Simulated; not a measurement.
Consider the ligand exchange at a Ga–C bond: `[GaH2][C]1=NC1` + `[OH][SbH2]` → `[GaH2][O][SbH2]` + `C1=NC1`.

Isolated molecules relaxed with PBE0-D4/def2-TZVP; ΔE leaves out vibrations. CCSD(T)/CBS is the MP2 limit (def2-TZVPP, def2-QZVPP) plus CCSD(T) − MP2 in def2-TZVPP, frozen cores. DFT in def2-TZVPP. B3LYP here is the variant with VWN-RPA as its local correlation; programs differ in this. HSE06 is defined as in plane-wave codes. Elements past krypton have def2 core potentials. For Ga, Sb outer-core shells are correlated without core-valence functions, which leaves a few kJ/mol of doubt a bond. Scalar relativity is left out up to krypton.

`[GaH2][C]1=NC1`:

Cartesian coordinates in Å:
```
Ga 0.734 -0.602 -1.481
C -0.006 0.402 0.020
N -0.239 1.536 0.509
C -0.666 0.370 1.339
H 2.231 -1.035 -1.396
H -0.238 -1.008 -2.631
H -0.084 0.160 2.233
H -1.733 0.177 1.408
```

`[OH][SbH2]`:

Cartesian coordinates in Å:
```
O -0.090 0.697 0.983
Sb 0.485 -0.569 -0.417
H 0.575 0.739 1.674
H -1.041 -1.340 -0.528
H 0.071 0.474 -1.712
```

`[GaH2][O][SbH2]`:

Z-matrix (Å, degrees):
```
Ga
O 1 1.785
H 1 1.559 2 114.3
H 1 1.565 2 116.7 3 179.4
Sb 2 1.955 1 130.9 3 177.5
H 5 1.725 2 97.2 1 18.9
H 5 1.723 2 96.6 1 -71.5
```

`C1=NC1`:

Z-matrix (Å, degrees):
```
C
N 1 1.527
C 1 1.442 2 49.5
H 1 1.086 2 116.4 3 -108.9
H 1 1.086 2 116.4 3 108.8
H 3 1.082 1 152.1 2 -180.0
```

```json
{"level": "LDA (SPW92)", "ΔE (kJ/mol)": "-55.7", "difference from CCSD(T)/CBS": "4.5"}
{"level": "PBE-D4", "ΔE (kJ/mol)": "-53.7", "difference from CCSD(T)/CBS": "6.5"}
{"level": "revPBE-D4", "ΔE (kJ/mol)": "-51.7", "difference from CCSD(T)/CBS": "8.5"}
{"level": "BLYP-D4", "ΔE (kJ/mol)": "-61.6", "difference from CCSD(T)/CBS": "-1.4"}
{"level": "r2SCAN-D4", "ΔE (kJ/mol)": "-59.0", "difference from CCSD(T)/CBS": "1.2"}
{"level": "B97M-V", "ΔE (kJ/mol)": "-64.1", "difference from CCSD(T)/CBS": "-3.9"}
{"level": "B3LYP-D4", "ΔE (kJ/mol)": "-61.9", "difference from CCSD(T)/CBS": "-1.7"}
{"level": "r2SCANh-D4", "ΔE (kJ/mol)": "-58.8", "difference from CCSD(T)/CBS": "1.4"}
{"level": "r2SCAN0-D4", "ΔE (kJ/mol)": "-58.4", "difference from CCSD(T)/CBS": "1.8"}
{"level": "HSE06-D4", "ΔE (kJ/mol)": "-53.9", "difference from CCSD(T)/CBS": "6.3"}
{"level": "BHLYP-D4", "ΔE (kJ/mol)": "-65.7", "difference from CCSD(T)/CBS": "-5.5"}
{"level": "ωB97X-V", "ΔE (kJ/mol)": "-60.9", "difference from CCSD(T)/CBS": "-0.7"}
{"level": "ωB97M-V", "ΔE (kJ/mol)": "-59.2", "difference from CCSD(T)/CBS": "1.0"}
{"level": "B2PLYP", "ΔE (kJ/mol)": "-63.9", "difference from CCSD(T)/CBS": "-3.7"}
{"level": "PBE-QIDH", "ΔE (kJ/mol)": "-58.8", "difference from CCSD(T)/CBS": "1.4"}
{"level": "PBE", "ΔE (kJ/mol)": "-52.3", "difference from CCSD(T)/CBS": "7.9"}
{"level": "revPBE", "ΔE (kJ/mol)": "-49.6", "difference from CCSD(T)/CBS": "10.6"}
{"level": "BLYP", "ΔE (kJ/mol)": "-59.0", "difference from CCSD(T)/CBS": "1.2"}
{"level": "r2SCAN", "ΔE (kJ/mol)": "-58.8", "difference from CCSD(T)/CBS": "1.4"}
{"level": "PBE0", "ΔE (kJ/mol)": "-52.8", "difference from CCSD(T)/CBS": "7.4"}
{"level": "B3LYP", "ΔE (kJ/mol)": "-59.5", "difference from CCSD(T)/CBS": "0.7"}
{"level": "r2SCANh", "ΔE (kJ/mol)": "-58.5", "difference from CCSD(T)/CBS": "1.7"}
{"level": "r2SCAN0", "ΔE (kJ/mol)": "-58.1", "difference from CCSD(T)/CBS": "2.1"}
{"level": "HSE06", "ΔE (kJ/mol)": "-52.6", "difference from CCSD(T)/CBS": "7.6"}
{"level": "CAM-B3LYP", "ΔE (kJ/mol)": "-62.5", "difference from CCSD(T)/CBS": "-2.3"}
{"level": "LC-ωPBE", "ΔE (kJ/mol)": "-56.1", "difference from CCSD(T)/CBS": "4.1"}
{"level": "RPA@PBE/def2-TZVPP", "ΔE (kJ/mol)": "-62.1", "difference from CCSD(T)/CBS": "-1.9"}
{"level": "HF/def2-SVP", "ΔE (kJ/mol)": "-74.9", "difference from CCSD(T)/CBS": "-14.7"}
{"level": "MP2/def2-SVP", "ΔE (kJ/mol)": "-77.6", "difference from CCSD(T)/CBS": "-17.4"}
{"level": "CCSD/def2-SVP", "ΔE (kJ/mol)": "-76.3", "difference from CCSD(T)/CBS": "-16.1"}
{"level": "CCSD(T)/def2-SVP", "ΔE (kJ/mol)": "-76.8", "difference from CCSD(T)/CBS": "-16.6"}
{"level": "HF/def2-TZVPP", "ΔE (kJ/mol)": "-66.2", "difference from CCSD(T)/CBS": "-6.0"}
{"level": "MP2/def2-TZVPP", "ΔE (kJ/mol)": "-63.2", "difference from CCSD(T)/CBS": "-3.0"}
{"level": "SCS-MP2/def2-TZVPP", "ΔE (kJ/mol)": "-65.1", "difference from CCSD(T)/CBS": "-4.9"}
{"level": "CCSD/def2-TZVPP", "ΔE (kJ/mol)": "-61.6", "difference from CCSD(T)/CBS": "-1.4"}
{"level": "CCSD(T)/def2-TZVPP", "ΔE (kJ/mol)": "-62.0", "difference from CCSD(T)/CBS": "-1.8"}
{"level": "HF/def2-QZVPP", "ΔE (kJ/mol)": "-66.7", "difference from CCSD(T)/CBS": "-6.5"}
{"level": "MP2/def2-QZVPP", "ΔE (kJ/mol)": "-62.3", "difference from CCSD(T)/CBS": "-2.1"}
{"level": "SCS-MP2/def2-QZVPP", "ΔE (kJ/mol)": "-64.0", "difference from CCSD(T)/CBS": "-3.8"}
{"level": "MP2/CBS(def2)", "ΔE (kJ/mol)": "-61.4", "difference from CCSD(T)/CBS": "-1.2"}
{"level": "CCSD(T)/CBS", "ΔE (kJ/mol)": "-60.2", "difference from CCSD(T)/CBS": "0"}
```

Largest T1 diagnostic among the species: 0.016.

From BLYP to BHLYP (50 % exact exchange), in def2-TZVPP and without D4, ΔE moves by −3.0 kJ/mol. In def2-TZVPP, CCSD(T) changes the Hartree–Fock value by +4.2 kJ/mol (the triples alone add −0.4 kJ/mol) and MP2 changes it by +3.0 kJ/mol.

CCSD(T)/CBS has its own doubt, a few kJ/mol and more with outer-core shells, so smaller differences from it don't rank the levels.

Wall-clock times of runs on species here (5 to 8 atoms): BLYP-D4/def2-TZVPP single point (4 runs), 0.9 to 2.2 s each; PBE0-D4/def2-TZVPP single point (4 runs), 1.1 to 3.8 s each; CCSD(T)/def2-SVP single point (4 runs), 0.65 to 6.5 s each; r2SCAN0-D4/def2-TZVPP single point (4 runs), 2.1 to 4.8 s each; MP2/def2-QZVPP single point (4 runs), 4.6 to 22 s each; PBE0-D4/def2-TZVP vibrational analysis (4 runs), 27 s to 2.1 min each. They ran on 2 threads of various Arm Neoverse and Intel Xeon processors. The hosts were shared, and the program was a development build.
